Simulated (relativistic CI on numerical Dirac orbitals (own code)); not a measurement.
What each ingredient does to the levels of Po X

Base calculation: Dirac-Coulomb-Breit CI, separate exchange-only KLI orbitals for each configuration, QED by a radiative potential, unscaled Slater integrals.

Configuration list (outside the closed core [Kr] 4d10 4f14): 5s²5p⁶5d⁷, 5s²5p⁶5d⁶6s, 5s²5p⁶5d⁶5f, 5s²5p⁵5d⁸, 5s²5p⁶5d⁵6s², 5s²5p⁶5d⁶6p, 5s²5p⁶5d⁶5g, 5s²5p⁶5d⁵6s6p, 5s²5p⁴5d⁹, 5s²5p⁶5d⁶6d, 5s²5p⁶5d⁵6p², 5s5p⁶5d⁸, 5s²5p⁶5d⁶7s, 5s²5p⁶5d⁶7p, 5s²5p⁵5d⁶6s², 5p⁶5d⁹. Levels of other configurations are missing.

Variants: (1) only the first configuration; (2) only the first 3 configurations. Shifts of the energy above 5s²5p⁶5d⁷ ⁴F9/2, in cm⁻¹, for the lowest level and the first level of each name with at least 55 % of one term (blank where a level changes its place among those of its configuration and J or its character, or is not in the variant):

```csv
Level,Base,Δ(1),Δ(2)
5s²5p⁶5d⁷ ⁴F9/2,0,0,0
5s²5p⁶5d⁷ ⁴F7/2,26752,-104,-105
5s²5p⁶5d⁷ ⁴P5/2,39708,+1296,+1050
5s²5p⁶5d⁷ ⁴P1/2,43656,+2678,+2411
5s²5p⁶5d⁷ ²H11/2,51776,-839,-768
5s²5p⁶5d⁷ ²G7/2,54412,+1037,+812
5s²5p⁶5d⁷ ²F5/2,64722,+2806,+2380
5s²5p⁶5d⁷ ²P1/2,75940,+2878,+2620
5s²5p⁶5d⁷ ²H9/2,79522,-355,-382
5s²5p⁶5d⁷ ²D3/2,83039,+4338,+3918
5s²5p⁶5d⁷ ²F7/2,85730,+1976,+1648
5s²5p⁶5d⁶6s ⁶D9/2,289630,,-1247
5s²5p⁶5d⁶6s ⁶D1/2,315472,,-1200
5s²5p⁶5d⁶6s ⁴D1/2,334700,,-267
5s²5p⁶5d⁶6s ⁴H13/2,335215,,-1057
5s²5p⁶5d⁶6s ⁴F3/2,345863,,-730
5s²5p⁶5d⁶6s ⁴D3/2,353498,,-593
5s²5p⁶5d⁶6s ²F5/2,373171,,-350
5s²5p⁶5d⁶6s ²I13/2,375671,,-900
5s²5p⁶5d⁶6s ²I11/2,379803,,-661
5s²5p⁶5d⁶6s ²G7/2,380674,,-299
```

At this charge energies of transitions that change n are usually good to better than 1 %, and those within a shell (Δn = 0) to a few per cent. Terms inside the open d or f shell come out too wide with unscaled integrals, by 10 to 20 % near the neutral atom and by less at high charge. Levels and lines within the n = 5 or 6 shells can be off by up to 10 % or somewhat more, and those that change n by about 2 %, since core polarisation is missing.

Ionisation energy from one configuration of each of the two ions, the ground ones as tabulated or assumed: base 166.056 eV. The NIST ASD value (theoretical) is 166 ± 2.2 eV.

LS names give the leading component of a level, which can be under half, so a name can repeat, a term be missing and a line seem to break the LS rules.

Run times: 3 timed runs behind this took 0.096 to 1.9 s of wall time each, on one thread (processor not recorded).
